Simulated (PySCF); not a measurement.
**Substituent chemical shifts**

Parent skeleton `[CH2:1]=[CH:2][SiH2:3][O:4][C:5]([CH3:6])=[S:7]`; one hydrogen on atom 2 is replaced by X. Hydrogens on one atom are averaged.

Non-relativistic Hamiltonian, one conformer, no solvent model, fast rotation and ring inversion assumed for equivalent nuclei. NMR shieldings at PBE0/pcSseg-1/GIAO; geometry from GFN2-xTB; PySCF.

References, each an isolated molecule treated in the same way: ¹³C and ²⁹Si and ¹H vs TMS; H2O for ¹⁷O; CS2 for ³³S.

Parent (X = H): C1 144.9, C2 140.7, Si3 -36.2, O4 267.5, C5 233.9, C6 37.3, S7 496.4, H(C1) 6.36, H(Si3) 5.35 ppm. Effects are Δδ = δ(X) − δ(H), positive for deshielding.

(1) Give Δδ (ppm) for X = CH2OCH3, SOCH3, CHO, SCH3, OCHO, OCH3, cPr, C2H5, ethynyl.

(2) Which position responds most, and to which substituents?

Results:

(1) 
```
      X                        SMILES     C1     C2    Si3     O4    C5    C6     S7  H(C1)  H(Si3)
CH2OCH3         C=C(COC)[SiH2]OC(C)=S  -11.4  +14.7   -8.6   +4.6  -0.5  +0.0  -10.7  -0.16   -0.13
  SOCH3  C=C([SiH2]OC(C)=S)[S@@](C)=O   -7.5  +22.8   -1.2   -9.8  -0.3  -0.5   +6.0  +0.62   +0.16
    CHO         C=C(C=O)[SiH2]OC(C)=S  +13.1  +11.4   +0.6   +2.2  +2.1  +0.6   -9.9  +0.77   +0.09
   SCH3          C=C([SiH2]OC(C)=S)SC  -22.0   +5.7   -1.6   -3.0  +1.0  +0.5   -0.5  -0.69   -0.07
   OCHO        C=C(OC=O)[SiH2]OC(C)=S  -23.1  +21.9  -12.5  -30.2  +1.3  +1.5  +94.0  -0.47   +0.13
   OCH3          C=C(OC)[SiH2]OC(C)=S  -44.5  +28.9   -2.8   -7.0  +0.2  +0.4   +0.8  -1.61   -0.29
    cPr       C=C([SiH2]OC(C)=S)C1CC1  -10.3  +11.5   -4.1   -4.3  -0.6  +0.0   +0.7  -0.19   -0.04
   C2H5          C=C(CC)[SiH2]OC(C)=S  -14.4  +10.4   -1.3   -3.8  -0.6  -0.1   -0.7  -0.21   -0.10
ethynyl         C#CC(=C)[SiH2]OC(C)=S   +4.8   -7.7   -3.0   +5.1  +0.0  -0.6  -15.9  +0.14   -0.08
```

(2) S7: from -15.9 ppm with ethynyl to +94.0 ppm with OCHO.

Unscaled 17O shifts of doubly bonded oxygen tend to come out too high, by tens of ppm or more. Experimental scales use liquid or dissolved standards, which lie at an offset from isolated H2O (liquid H2O: subtract about 36 ppm).

Cost: 10 timed runs behind this (PBE0/pcSseg-1 NMR shielding; inputs of 15 to 22 atoms) took 41 s to 3.1 min of wall time each (median 82 s), on one thread of various Arm Neoverse and Intel Xeon processors. The hosts were shared with other jobs.
